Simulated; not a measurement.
Kinetic energies: the exact non-interacting value of the Kohn-Sham orbitals and orbital-free approximations, in hartree. Species: Ba+ [Xe] 6s1; La29+ [Ar] 3d10; Pd [Kr] 4d10; B+ [He] 2s2; P3+ [Ne] 3s2. All-electron calculation, non-relativistic Kohn-Sham, PBE, spin-polarised, spherical densities, point nucleus. Program: a radial shooting solver on a logarithmic mesh with Libxc functionals. Every spin shell is full or empty, so the densities are truly spherical. Functionals are evaluated on that one density, not self-consistently.

exact: Ba+ 7882.87; La29+ 7790.63; Pd 4937.64; B+ 24.2139; P3+ 338.490
Thomas-Fermi: Ba+ 7476.7; La29+ 7388.6; Pd 4669.8; B+ 21.707; P3+ 313.33
von Weizsacker: Ba+ 3157.4; La29+ 3301.4; Pd 2108.8; B+ 22.228; P3+ 211.70
TF + vW: Ba+ 10634; La29+ 10690; Pd 6778.6; B+ 43.936; P3+ 525.03
TF + vW/9: Ba+ 7827.5; La29+ 7755.5; Pd 4904.1; B+ 24.177; P3+ 336.86
TF + vW/5: Ba+ 8108.2; La29+ 8048.9; Pd 5091.5; B+ 26.153; P3+ 355.67
LC94: Ba+ 7885.7; La29+ 7811.3; Pd 4941.1; B+ 24.176; P3+ 339.13
revAPBEK: Ba+ 7902.5; La29+ 7829.5; Pd 4953.3; B+ 24.375; P3+ 340.86
Perdew 92: Ba+ 7828.2; La29+ 7756.2; Pd 4904.5; B+ 24.182; P3+ 336.90
Thakkar: Ba+ 7832.3; La29+ 7761.7; Pd 4911.0; B+ 24.229; P3+ 338.52
PG1: Ba+ 9016.1; La29+ 9029.4; Pd 5707.1; B+ 35.229; P3+ 426.00
DePristo-Kress: Ba+ 7871.8; La29+ 7799.6; Pd 4933.7; B+ 23.828; P3+ 338.72
Ernzerhof: Ba+ 7847.9; La29+ 7783.5; Pd 4918.5; B+ 24.668; P3+ 339.14

Run times: 5 timed runs behind this needed 0.1 to 0.26 s of wall time each (median 0.16 s), on one thread (processor not recorded).
